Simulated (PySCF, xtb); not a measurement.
C4H6AlF, SMILES C=[CH][Al]([F])[CH]=C.

GFN2-xTB (xtb) at its own geometry gives an orbital gap of 3.63 eV and a dipole moment of 2.45 D.

The structure is a stationary point at B3LYP-D3(BJ)/def2-SVP. The structure was generated by enumeration; whether it is a known compound was not checked. Other conformers were not sampled.

Task: What does PBE/def2-TZVP (PySCF) give? (The exact figures need the calculation; the answer reports its results.)

Result: gap 4.40 eV (levels -6.71 and -2.31 eV), dipole 2.14 D.
